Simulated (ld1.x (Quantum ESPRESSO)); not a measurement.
Building the ultrasoft potential for Hf (LDA (PZ), scalar-relativistic).

```
Element                 : Hf (Z = 72)
Generator               : ld1.x (Quantum ESPRESSO) 7.5
Type                    : ultrasoft
Functional              : LDA (PZ)
Relativity              : scalar-relativistic
Frozen core             : [Xe]
Valence charge          : 18
Reference configuration : 4f14 5d2 6s2 6p0
Partial waves           : 6s (bound): rcut 2.65, rcutus 2.85 bohr; 6s channel at -0.05 Ry: rcut 2.65, rcutus 2.85 bohr; 6p (bound, empty): rcut 3.20, rcutus 4.15 bohr; 6p channel at 1.2 Ry: rcut 3.20, rcutus 4.15 bohr; 5d (bound): rcut 1.75, rcutus 2.15 bohr; 5d channel at 4.75 Ry: rcut 1.75, rcutus 2.15 bohr; 4f (bound): rcut 0.80, rcutus 1.05 bohr; 4f channel at 3.5 Ry: rcut 0.80, rcutus 1.05 bohr
Local potential         : all-electron potential smoothed inside 1.10 bohr (lloc = -1)
Core correction         : a·sin(br)/r model core inside 0.60 bohr
Augmentation charge     : PSQ, inside the norm-conserving radii
```

Results:

```
Ghost test                                : ghost state, extra bound levels that the all-electron valence spectrum of the same l lacks: p at -1190.1 eV (s not tested); a true bound ghost makes a file unfit for plane-wave use (spherical-Bessel basis up to 400 Ry, 20 bohr box)
Configuration tests                       : test run stopped at test 1 of 9 (negative rho)
Lowest eigenvalue of the overlap operator : -0.05 (s channel); it is negative, so in a basis up to 400 Ry S is not positive definite and the file is unfit for use
Density cutoff estimated by the generator : 890 Ry
```

Note: ghost state, extra bound levels that the all-electron valence spectrum of the same l lacks: p at -1190.1 eV (s not tested). A true bound ghost makes a file unfit for plane-wave use. Its overlap operator is not positive definite in a basis up to 400 Ry (lowest eigenvalue s -0.05), so the file is unfit for use: the generalised eigenproblem breaks down once the basis is large enough, and its test numbers describe a broken file.

Generation and tests took about 2 s on one core of a shared server CPU.
